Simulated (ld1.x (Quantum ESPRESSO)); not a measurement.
**PBE RRKJ dataset for P (Z = 15), scalar-relativistic all-electron reference.**

* Element: phosphorus (P)
* Generator: ld1.x (Quantum ESPRESSO) 7.5
* Type: norm-conserving RRKJ (Kleinman–Bylander form)
* Functional: PBE
* Relativity: scalar-relativistic
* Frozen core: [Ne]
* Valence charge: 5
* Reference configuration: 3s2 3p2.75 (charge +0.25)
* Partial waves: 3s (bound): rc 1.30 bohr; 3p (bound): rc 1.90 bohr
* Local potential: all-electron potential smoothed inside 1.45 bohr (lloc = -2)
* Core correction: a·sin(br)/r model core inside 0.65 bohr
* rho0: 0.02

Results:

```
Cutoffs needed           : 35 Ry and 50 Ry (the cutoffs (Ry, on a coarse ladder) from which the occupation-weighted sum of valence levels, in a spherical-Bessel basis at the reference potential, stays within 10 and 1 mRy of its value at 400 Ry)
Ghost test               : no extra level below or beside the all-electron valence levels (s, p, d, f tested) (spherical-Bessel basis up to 400 Ry, 20 bohr box)
Largest excitation error : +107 meV (all-electron minus pseudo) for 3s2 3p0, out of 7 test configurations
```

Generation and tests took about 0.75 s on one core of a shared server CPU.
